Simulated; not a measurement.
Reactions of CH6Cl2OSi2, SMILES `CO[Si]([SiH3])(Cl)Cl`.

Isolated molecules relaxed with PBE0-D4/def2-TZVP; ΔE leaves out vibrations. CCSD(T)/CBS adds triple-zeta CCSD(T) − MP2 to the extrapolated MP2 energy (def2 sets, frozen cores). This one scheme is used for every species. DFT in def2-TZVPP. For Ge, Se outer-core shells are correlated without core-valence functions, which leaves a few kJ/mol of doubt a bond. Scalar relativity is left out up to krypton. Each species was taken in one conformer, which may not be the lowest.

```json
{"reaction": "`CO[Si]([SiH3])(Cl)Cl` + `[SiH3][GeH3]` → `[SiH3][GeH2][SiH3]` + `CO[SiH](Cl)Cl`", "PBE0-D4 (eV)": "-0.20", "CCSD(T)/CBS(def2) (eV)": "-0.25"}
{"reaction": "`CO[Si]([SiH3])(Cl)Cl` + dimethylamine → `CO[Si](Cl)(Cl)N(C)C` + SiH₄", "PBE0-D4 (eV)": "-0.62", "CCSD(T)/CBS(def2) (eV)": "-0.76"}
{"reaction": "`CO[Si]([SiH3])(Cl)Cl` + H₂Se → `CO[Si](Cl)(Cl)[SeH]` + SiH₄", "PBE0-D4 (eV)": "-0.53", "CCSD(T)/CBS(def2) (eV)": "-0.61"}
{"reaction": "`CO[Si]([SiH3])(Cl)Cl` + `C#CCCS` → `C#CCC[SiH3]` + `CO[Si](S)(Cl)Cl`", "PBE0-D4 (eV)": "-0.90", "CCSD(T)/CBS(def2) (eV)": "-0.96"}
{"reaction": "`CO[Si]([SiH3])(Cl)Cl` + NH₃ → `CO[Si](N)([SiH3])Cl` + HCl", "PBE0-D4 (eV)": "0.46", "CCSD(T)/CBS(def2) (eV)": "0.43"}
{"reaction": "`CO[Si]([SiH3])(Cl)Cl` + `C=CC(=C)O` → `C=CC(=C)[SiH3]` + `CO[Si](O)(Cl)Cl`", "PBE0-D4 (eV)": "-1.42", "CCSD(T)/CBS(def2) (eV)": "-1.68"}
{"reaction": "`CO[Si]([SiH3])(Cl)Cl` + `CO[Si](F)(F)S` → `CO[Si](F)(F)S[Si](Cl)(Cl)OC` + SiH₄", "PBE0-D4 (eV)": "-0.62", "CCSD(T)/CBS(def2) (eV)": "-0.66"}
{"reaction": "`CO[Si]([SiH3])(Cl)Cl` + `[CH3][GeH]([OH])[F]` → `C[Si]([SiH3])(Cl)Cl` + `C[O][GeH]([OH])[F]`", "PBE0-D4 (eV)": "0.57", "CCSD(T)/CBS(def2) (eV)": "0.61"}
{"reaction": "`CO[Si]([SiH3])(Cl)Cl` + `N[SiH2][AlH2]` → `CN[SiH2][AlH2]` + `O[Si]([SiH3])(Cl)Cl`", "PBE0-D4 (eV)": "-0.07", "CCSD(T)/CBS(def2) (eV)": "-0.05"}
{"reaction": "`CO[Si]([SiH3])(Cl)Cl` + `[SiH3]S` → `[SiH3][SiH2]S` + `CO[SiH](Cl)Cl`", "PBE0-D4 (eV)": "-0.02", "CCSD(T)/CBS(def2) (eV)": "-0.02"}
```

Largest T1 diagnostic: 0.012, for `[SiH3][GeH2][SiH3]`.

Wall-clock times of runs on species here (2 to 17 atoms): PBE0-D4/def2-TZVPP single point (28 runs), 0.2 to 19 s each on 2 to 4 threads, plus one NVIDIA H100 GPU for 6 of the runs; PBE0-D4/def2-TZVP relaxation (28 runs), 0.65 to 94 s each on 2 to 4 threads, plus one NVIDIA H100 GPU for 9 of the runs; CCSD(T)/def2-TZVPP single point (28 runs), 0.25 s to 7.6 min each on 2 to 4 threads, plus one NVIDIA H100 GPU for 9 of the runs; PBE0-D4/def2-TZVP vibrational analysis (17 runs), 1.5 s to 4.9 min each on 2 to 4 threads. They ran on various AMD EPYC, Arm Neoverse and Intel Xeon processors (where recorded). Some hosts and some GPUs were shared with other jobs. The program was a development build.
